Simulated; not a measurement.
Results of a calculation; reference values are marked as such.
Ionisation of the thorium ion Th43+, [Kr] 4d10 4f1, to Th44+, [Kr] 4d10, under several functionals. Dirac Kohn-Sham, spin-unpolarised, spherical densities, finite nucleus; open shells are shared between the two j in proportion to 2j + 1; a radial shooting solver on a logarithmic mesh with Libxc functionals.

| functional | E(Th43+) (hartree) | Exc (hartree) | IE (eV) | -e(HOMO) (eV) | <r> HOMO (bohr) | IE error (eV) |
|---|---|---|---|---|---|---|
| PW91 | -25375.8773 | -384.1410 | 2033.6 | 1990.4 | 0.3096 | -26.4 |
| LDA (Slater exchange, Perdew-Zunger correlation) | -25359.8539 | -367.9840 | 2033.8 | 1990.6 | 0.3094 | -26.2 |
| exchange-only LDA | -25353.9042 | -362.0131 | 2030.8 | 1987.6 | 0.3095 | -29.2 |
| Wu-Cohen GGA | -25372.2355 | -380.4721 | 2033.4 | 1990.3 | 0.3095 | -26.6 |
| revPBE | -25374.6628 | -382.9211 | 2033.2 | 1990.0 | 0.3096 | -26.8 |
| PBE | -25373.9850 | -382.2340 | 2033.3 | 1990.1 | 0.3096 | -26.7 |
| exchange-only B88 | -25372.7946 | -381.0515 | 2031.3 | 1988.2 | 0.3096 | -28.7 |
| BLYP | -25375.4908 | -383.7497 | 2033.0 | 1989.8 | 0.3096 | -27.0 |

NIST Atomic Spectra Database: 2060 eV (theoretical). Closest: LDA (Slater exchange, Perdew-Zunger correlation). The Delta-SCF values span 3.07 eV, the total energies 21.97 hartree. The highest occupied level is 4f7/2. Spin polarisation and multiplet splitting are left out, so open shells lie too high by an amount that depends on their filling. Sharing an open shell by 2j + 1 raises it above the true ground level by a part of the spin-orbit splitting, which enters the differences from NIST.

Beside tabulated values, note that spin-unpolarised runs miss the spin-polarisation part of the exchange energy of open shells.

Timing: 16 timed runs behind this needed 0.12 to 0.16 s of wall time each (median 0.14 s), on one thread (processor not recorded).
